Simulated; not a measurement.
Q: The mean radii <r> (bohr) of the occupied orbitals of an atom or ion are listed with their occupations. Calculated with a radial shooting solver on a logarithmic mesh with Libxc functionals: Dirac Kohn-Sham, LDA (Slater exchange, Perdew-Wang correlation), spin-unpolarised, spherical densities, point nucleus.

| orbital | occ. | <r> |
|---|---|---|
| 1s1/2 | 2 | 0.01278 |
| 2s1/2 | 2 | 0.05251 |
| 2p1/2 | 2 | 0.04227 |
| 2p3/2 | 4 | 0.05284 |
| 3s1/2 | 2 | 0.1314 |
| 3p1/2 | 2 | 0.1224 |
| 3p3/2 | 4 | 0.1388 |
| 3d3/2 | 0.8 | 0.1181 |
| 3d5/2 | 1.2 | 0.1229 |

Name the element and its charge. Open shells, if any, are shared by 2j + 1.

A: Z = 96, curium, charge +76: Cm76+ in [Ar] 3d2. The 1s radius gives Z: for a bare nucleus <r> = (2 gamma + 1)/(2Z) with gamma = sqrt(1 - (Z/c)^2), 0.01264 bohr for Z = 96, and screening makes it slightly larger (0.01278 here). The occupations add up to 20, and the charge is Z minus that.

Cost: the run behind this took 0.06 s of wall time on one thread of Arm Neoverse V2. The host was shared, so the time is rough.
